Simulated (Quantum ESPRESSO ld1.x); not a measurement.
Values are calculated unless marked as measured or tabulated.
Task: Cf LXXIX, 20 electrons, occupied as [Ar] 3d2. Code: ld1.x of Quantum ESPRESSO 7.5. Model: Dirac Kohn-Sham, LDA (Slater exchange, VWN5 correlation), spin-unpolarised, spherical densities, point nucleus; open shells fill j = l - 1/2 first. Some entries of the table are withheld. Estimate them.

| orbital | occ. | eigenvalue (eV) | r(max) (bohr) |
|---|---|---|---|
| 1s1/2 | 2 | -142163 | 0.0072 |
| 2s1/2 | 2 | -32533.6 | (1) |
| 2p1/2 | 2 | -31710.3 | (2) |
| 2p3/2 | 4 | -26376.3 | (3) |
| 3s1/2 | 2 | -12581.1 | 0.121 |
| 3p1/2 | 2 | -12262.9 | 0.112 |
| 3p3/2 | 4 | -10856.5 | 0.129 |
| 3d3/2 | 2 | -10450.9 | 0.097 |
| 3d5/2 | 0 | -10160.7 | 0.101 |
| 4s1/2 | 0 | -6531.50 | 0.246 |
| 4p1/2 | 0 | -6393.92 | (4) |
| 4p3/2 | 0 | -5851.36 | (5) |

Result: 
(1) 2s1/2 r(max) (bohr): 0.044
(2) 2p1/2 r(max) (bohr): 0.031
(3) 2p3/2 r(max) (bohr): 0.040
(4) 4p1/2 r(max) (bohr): 0.239
(5) 4p3/2 r(max) (bohr): 0.263

Cost: the run behind this took 0.61 s (wall time) on one thread (processor not recorded).
